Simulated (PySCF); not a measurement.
An unknown is described by computed data only.

Formula: CH6GeOSi.

* 13C NMR: chemical shifts (computed TMS as zero) by class: 229.0 (1 C) ppm [GIAO KT3/pcSseg-2]
* Rotational structure: rotational constants A, B, C: 5.991, 1.831, 1.452 GHz [PBE0-D3(BJ)/def2-SVP]
* Dipole: 2.04 D [PBE0/def2-SVPD]
* UV, first state: lowest singlet excitation: 3.26 eV (380 nm, f = 0.000) [TDDFT PBE0/def2-SVPD]
* 1H NMR: chemical shifts (computed TMS as zero) by class: 12.34 (1 H), 4.39 (2 H), 3.44 (3 H) ppm [GIAO KT3/pcSseg-2]
* Triplet: lowest triplet excitation (Tamm–Dancoff): 2.54 eV [TDA PBE0/def2-SVPD]
* Valence photoelectron: vertical ionisation energy: 9.37 eV [ΔSCF PBE0/def2-SVPD]
* NMR, other nuclei: isotropic shieldings of nuclei other than C and H, by class: -491 (1 O), 427 (1 Si), 1679 (1 Ge) ppm [GIAO KT3/pcSseg-2]

The electronic properties come from PySCF, for the isolated species, density fitting. Levels stand in brackets. Geometry: PBE0-D3(BJ)/def2-SVP, one conformer, isolated molecule. The calculation is non-relativistic and has no spin–orbit coupling, an omission that weighs most on germanium. NMR values are class means; diastereotopic atoms form classes of their own.

Problem. Give a SMILES that accounts for the data.

Solution. Numbering: `[O:1]=[CH:2][SiH2:3][GeH3:4]`. The one carbon: carbonyl carbon [C2] (229.0 ppm). Hydrogen classes from least to most shielded: 1 H on a carbonyl carbon, C2 (12.34 ppm), 2 H on an SiH2 silicon, Si3 (4.39 ppm), 3 H on a germanium bonded to Si and 3 H, Ge4 (3.44 ppm). The other shieldings belong to: -491 ppm, carbonyl oxygen [O1]; 427 ppm, SiH2 silicon [Si3]; 1679 ppm, germanium bonded to Si and 3 H [Ge4]. S1 is mainly HOMO→LUMO (weight 0.98); the largest Löwdin shares of the orbital it empties are 0.49 on the carbonyl oxygen, 0.21 on the carbonyl carbon, 0.13 on the SiH2 silicon and 0.10 on the formyl hydrogen, of the orbital it fills 0.41 on the carbonyl carbon, 0.35 on the carbonyl oxygen, 0.12 on the SiH2 silicon and 0.06 on the formyl hydrogen. The optimised geometry has point group Cs and is an asymmetric top. Structure: `C(=O)[SiH2][GeH3]`. The assignments are read from this structure; whether some other isomer fits the data as well wasn't checked. NMR values of atoms bound to Ge lack the spin–orbit term that these neighbours bring.

The values belong to the conformer `[O:1]=[CH:2][SiH2:3][GeH3:4]`: O1–C2–Si3–Ge4 1°.

Wall times with 10 atoms in the input: PBE0-D3(BJ)/def2-SVP geometry optimisation, 26 s; TDDFT PBE0/def2-SVPD, 37 s; KT3/pcSseg-2 NMR shielding, 39 s. They ran on one thread (processor not recorded). This isn't a like-for-like benchmark.
